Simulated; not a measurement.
Computed with an electronic-structure code on PBE0-D4/def2-TZVP structures; ΔE is electronic, products minus reactants. CCSD(T)/CBS adds triple-zeta CCSD(T) − MP2 to the extrapolated MP2 energy (def2 sets, frozen cores). DFT in def2-TZVPP. B3LYP here is the variant with VWN-RPA as its local correlation; programs differ in this. For Br outer-core shells are correlated without core-valence functions, which leaves a few kJ/mol of doubt a bond. Scalar relativity is left out up to krypton. Each species was taken in one conformer, which may not be the lowest.

Consider the redistribution: `FC[NH][ZnH]` + `Cl[SiH2]Br` → `[ZnH][Br]` + `FCN[SiH2]Cl`.

`FC[NH][ZnH]`:

```xyz
8

F    -0.705   -0.761    1.540
C     0.403   -0.100    0.956
N     0.447   -0.223   -0.436
Zn   -0.798    0.550   -1.543
H     0.300    0.945    1.262
H     1.282   -0.539    1.437
H     0.836   -1.110   -0.721
H    -1.764    1.239   -2.495
```

`Cl[SiH2]Br`:

Z-matrix (Å, degrees):
```
Si
Cl 1 2.041
Br 1 2.206 2 110.4
H 1 1.476 2 108.5 3 -118.6
H 1 1.476 2 108.5 3 118.6
```

`[ZnH][Br]`:

Z-matrix (Å, degrees):
```
Zn
Br 1 2.242
H 1 1.524 2 180.0
```

`FCN[SiH2]Cl`:

```xyz
10

F     0.131    1.693    1.622
C     0.451    0.388    1.259
N     0.555    0.249   -0.140
Si   -0.653   -0.399   -1.159
Cl   -0.452   -2.431   -1.459
H     1.393    0.156    1.762
H    -0.345   -0.251    1.647
H     1.425    0.571   -0.533
H    -1.963   -0.204   -0.505
H    -0.543    0.227   -2.493
```

| level | ΔE (kcal/mol) | difference from CCSD(T)/CBS |
| --- | --- | --- |
| PBE-D4 | -21.1 | 2.8 |
| r2SCAN-D4 | -23.3 | 0.6 |
| PBE0-D4 | -23.9 | 0.0 |
| B3LYP-D4 | -24.0 | -0.1 |
| ωB97X-V | -24.3 | -0.4 |
| ωB97M-V | -24.4 | -0.5 |
| B2PLYP | -23.6 | 0.3 |
| PBE | -21.1 | 2.8 |
| r2SCAN | -23.2 | 0.7 |
| PBE0 | -23.9 | 0.0 |
| B3LYP | -24.1 | -0.2 |
| HF/def2-TZVPP | -31.7 | -7.8 |
| MP2/def2-TZVPP | -22.0 | 1.9 |
| SCS-MP2/def2-TZVPP | -22.9 | 1.0 |
| CCSD/def2-TZVPP | -24.5 | -0.6 |
| CCSD(T)/def2-TZVPP | -23.3 | 0.6 |
| HF/def2-QZVPP | -31.8 | -7.9 |
| MP2/def2-QZVPP | -22.4 | 1.5 |
| SCS-MP2/def2-QZVPP | -23.3 | 0.6 |
| HF/CBS(def2) | -31.8 | -7.9 |
| MP2/CBS(def2) | -22.6 | 1.3 |
| CCSD/CBS(def2) | -25.1 | -1.2 |
| CCSD(T)/CBS | -23.9 | 0 |

Largest T1 diagnostic among the species: 0.015.

In def2-TZVPP, CCSD(T) changes the Hartree–Fock value by +8.4 kcal/mol (the triples alone add +1.1 kcal/mol) and MP2 changes it by +9.7 kcal/mol. From PBE to PBE0 (25 % exact exchange), in def2-TZVPP and without D4, ΔE moves by −2.8 kcal/mol.

CCSD(T)/CBS has its own doubt, a few kJ/mol and more with outer-core shells, so smaller differences from it don't rank the levels.

Wall-clock times of runs on species here (3 to 10 atoms): PBE-D4/def2-TZVPP single point (4 runs), 1.1 to 2.5 s each; B3LYP-D4/def2-TZVPP single point (4 runs), 2 to 4.5 s each; B97M-V/def2-TZVPP single point (3 runs), 3.8 to 4.9 s each; wB97M-V/def2-TZVPP single point (4 runs), 4.2 to 12 s each; MP2/def2-QZVPP single point (2 runs), 11 to 21 s each; CCSD(T)/def2-TZVPP single point (2 runs), 11 s to 2.6 min each. They ran on 2 to 4 threads of Arm Neoverse V1 or Intel Xeon Platinum 8581C (where recorded). Some hosts were shared, so the times are rough. The program was a development build.
